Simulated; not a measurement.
Initial-state core-level shifts of the bohrium ion Bh2+ when its valence configuration changes from [Rn] 5f14 6d4 7s1. Method: Dirac Kohn-Sham, PBE, spin-unpolarised, spherical densities, finite nucleus; open shells are shared between the two j in proportion to 2j + 1; Fermi nuclear charge, rms radius 5.97 fm (estimated from 0.836 A^(1/3) + 0.57 fm); computed with a radial shooting solver on a logarithmic mesh with Libxc functionals. Shifts are changes of the shell-averaged eigenvalues in eV (positive: less bound); the change of the density at the nucleus, which sets a Mossbauer isomer shift, is in e/bohr^3, on a base of 2.244e+07.

| valence | 1s | 3s | 4d | 4f | density at nucleus |
|---|---|---|---|---|---|
| 5f13 6d4 7s2 | -9.450 | -10.643 | -10.407 | -10.489 | +1872 |
| 5f13 6d5 7s1 | -7.397 | -8.470 | -8.252 | -8.337 | +582 |
| 5f14 6d3 7s1 7p1 | -3.821 | -3.892 | -3.879 | -3.876 | +183 |
| 5f14 6d3 7s2 | -1.949 | -2.062 | -2.048 | -2.045 | +1223 |
| 5f14 6d4 7p1 | -1.853 | -1.809 | -1.811 | -1.811 | -1037 |
| 5f14 6d5 | +1.842 | +1.951 | +1.940 | +1.938 | -1134 |
| 5f13.5 6d4 7s1.5 | -4.668 | -5.253 | -5.142 | -5.182 | +905 |
| 5f13 6d4 7s1 7p1 | -11.318 | -12.468 | -12.233 | -12.316 | +775 |
| 5f12 6d4 7s1 7p2 | -23.037 | -25.434 | -24.903 | -25.079 | +1610 |

Time and hardware: 10 timed runs behind this needed 0.29 to 0.34 s of wall time each (median 0.31 s), on one thread (processor not recorded).
